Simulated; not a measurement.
`C[O][SnH]([SH])[Cl]` → `[SH][SnH2][Cl]` + `C=O` at 600 K and 1 bar (β-hydride elimination).

Isolated molecules relaxed with PBE0-D4/def2-TZVP; ΔE leaves out vibrations. CCSD(T)/CBS is the MP2 limit (def2-TZVPP, def2-QZVPP) plus CCSD(T) − MP2 in def2-TZVPP, frozen cores. This one scheme is used for every species. Elements past krypton have def2 core potentials. For Sn outer-core shells are correlated without core-valence functions, which leaves a few kJ/mol of doubt a bond. One conformer a species, not always the lowest.

| species | CCSD(T)/CBS energy (Eh) | H − E (kJ/mol) | S (J/(mol·K)) |
| --- | --- | --- | --- |
| `C[O][SnH]([SH])[Cl]` | -1187.88866 | 224.3 | 506.9 |
| `[SH][SnH2][Cl]` | -1073.44145 | 110.1 | 401.0 |
| `C=O` | -114.39408 | 92.5 | 246.7 |

H − E and S are ideal-gas, rigid-rotor, harmonic terms from PBE0-D4/def2-TZVP, for one conformer and one mirror image of each species. 1 Eh = 2625.50 kJ/mol, R = 8.31446 J/(mol·K).

Question: By hand: ΔE, ΔH, ΔS and ΔG.

Answer: ΔE = (-1073.44145) + (-114.39408) − (-1187.88866) = 0.05313 Eh = 139.5 kJ/mol. Δ(H − E) = 110.1 + 92.5 − 224.3 = -21.7, so ΔH = 117.8 kJ/mol. ΔS = 401.0 + 246.7 − 506.9 = 140.8 J/(mol·K). ΔG = 117.8 − 600 × (140.8)/1000 = 33.3 kJ/mol.

Question: By hand: the equilibrium constant, and the temperature at which ΔG would vanish if ΔH and ΔS stayed fixed.

Answer: log₁₀ K = −ΔG/(RT ln 10) = -2.9. ΔG = 0 at ΔH/ΔS = 837 K.

The number of gas molecules changes by +1, which sets the sign of ΔS. A doubt of 5 kJ/mol in ΔE shifts log₁₀ K by 0.4 here. Other conformers and mirror images would add mixing entropy, several J/(mol·K) or more a flexible species. Modes under 60 cm⁻¹, often nearly free rotors, make the harmonic entropy too high. These are equilibria of isolated gas molecules and say nothing of rates. Largest T1 diagnostic: 0.015 (customary marks: 0.02 for closed shells, 0.045 for open ones).

Wall-clock times of runs on species here (4 to 10 atoms): PBE0-D4/def2-TZVPP single point (3 runs), 0.35 to 2.8 s each on 2 to 4 threads; CCSD(T)/def2-QZVPP single point, 7 s on 2 threads; MP2/def2-QZVPP single point (2 runs), 10 to 18 s each on 2 to 4 threads; PBE0-D4/def2-TZVP relaxation (3 runs), 4.1 to 37 s each on 2 to 4 threads; CCSD(T)/def2-TZVPP single point (3 runs), 1 to 86 s each on 2 to 4 threads; PBE0-D4/def2-TZVP vibrational analysis (3 runs), 4 s to 2.4 min each on 2 to 4 threads. The processor wasn't recorded. The program was a development build.
